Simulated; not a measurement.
A set of 12 reactions (ligand exchange), with CCSD(T)/CBS values in kJ/mol:

```tsv
reaction	ΔE
`NC[Se][SiH3]` + `[SH][GeH3]` → `[SiH3][S][GeH3]` + `NC[SeH]`	6.7
`C#C[SiH2]CO` + `BO` → `BO[SiH2]C#C` + CH₃OH	-99.1
`B[Si](C)(F)S` + `C=CN[SiH3]` → `BN([SiH3])C=C` + `C[SiH](F)S`	-155.3
`CB([SiH3])Cl` + `N=C=O` → `CB(Cl)N=C=O` + SiH₄	-126.6
`B[SiH](F)[S][InH2]` + HCl → `[Cl][InH2]` + `B[SiH](F)S`	15.2
`C[SiH2]CB(F)F` + H–F → `FB(F)F` + `C[SiH2]C`	-111.5
`O[SiH2]O[SiH]1C=C1` + H₂Se → `O[SiH2][SeH]` + `O[SiH]1C=C1`	54.8
`[GaH2][GeH3]` + `O[SiH3]` → `[SiH3][O][GaH2]` + GeH₄	-50.5
`[SiH3][SnH2][SiH3]` + `OC(F)(F)F` → `FC(F)(F)O[SiH3]` + `[SiH3][SnH3]`	-49.4
`B[Si](C)(F)S` + `C=N` → `BN=C` + `C[SiH](F)S`	-134.6
`OB([SiH3])O[SiH3]` + `CB1CN1` → `CB1CN1[SiH3]` + `OB(O)[SiH3]`	26.6
`[SiH3]/C=C/[SiH3]` + `BO` → `BO[SiH3]` + `C=C[SiH3]`	-81.7
```

Program: an electronic-structure code. Geometries: PBE0-D4/def2-TZVP. ΔE: electronic, gas phase. CCSD(T)/CBS is the MP2 limit (def2-TZVPP, def2-QZVPP) plus CCSD(T) − MP2 in def2-TZVPP, frozen cores. This one scheme is used for every species. DFT in def2-TZVPP. Elements past krypton have def2 core potentials. For Ga, Ge, In, Se, Sn outer-core shells are correlated without core-valence functions, which leaves a few kJ/mol of doubt a bond. Scalar relativity is left out up to krypton. Each species was taken in one conformer, which may not be the lowest. Close contacts that the SMILES don't draw, and that count in the energies: S···B 2.10 Å in `B[Si](C)(F)S`; S···B 2.09 Å in `B[SiH](F)[S][InH2]`; S···B 2.08 Å in `B[SiH](F)S`.

(1) Give the mean, mean absolute and largest difference (level minus CCSD(T)/CBS, kJ/mol) for: PBE-D4, ωB97X-V, B2PLYP, PBE, r2SCAN, PBE0, SCS-MP2/def2-TZVPP, CCSD/def2-TZVPP, CCSD(T)/def2-TZVPP, HF/def2-QZVPP, MP2/def2-QZVPP, SCS-MP2/def2-QZVPP, HF/CBS(def2), MP2/CBS(def2). (Estimate.)

The largest T1 diagnostic in the set is 0.018, for `N=C=O` (customary mark 0.02).

CCSD(T)/CBS is a level of theory with its own doubt, and the functionals carry their triple-zeta basis error, so these figures describe this set and don't rank the functionals.

## Answers

(1) The program gave:
```csv
level,mean,mean absolute,largest
PBE-D4,8.0,13.3,38.8
ωB97X-V,-1.7,4.2,-19.6
B2PLYP,-5.8,6.7,-22.3
PBE,6.2,13.4,40.1
r2SCAN,0.0,5.5,23.5
PBE0,3.4,9.4,27.5
SCS-MP2/def2-TZVPP,-5.7,6.7,-11.9
CCSD/def2-TZVPP,-3.7,5.0,-10.9
CCSD(T)/def2-TZVPP,-1.1,2.6,-5.2
HF/def2-QZVPP,-22.1,26.0,-49.2
MP2/def2-QZVPP,-1.5,2.7,-9.6
SCS-MP2/def2-QZVPP,-5.4,6.2,-10.8
HF/CBS(def2),-22.2,26.2,-49.2
MP2/CBS(def2),-0.7,2.7,-8.2
```

Wall-clock times of runs on species here (2 to 13 atoms): PBE-D4/def2-TZVPP single point (45 runs), 0.2 to 5.5 s each on 2 to 4 threads, plus one NVIDIA H100 GPU for 2 of the runs; wB97X-V/def2-TZVPP single point (45 runs), 0.4 to 14 s each on 2 to 4 threads, plus one NVIDIA H100 GPU for 2 of the runs; CCSD(T)/def2-QZVPP single point (13 runs), 0.75 s to 1.9 min each on 2 to 4 threads, plus one NVIDIA H100 GPU for 2 of the runs; PBE0-D4/def2-TZVP vibrational analysis (40 runs), 1.2 s to 7.9 min each on 2 to 4 threads, plus one NVIDIA H100 GPU for 3 of the runs. They ran on various AMD EPYC, Arm Neoverse and Intel Xeon processors (where recorded). Some hosts and some GPUs were shared, and the program was a development build.
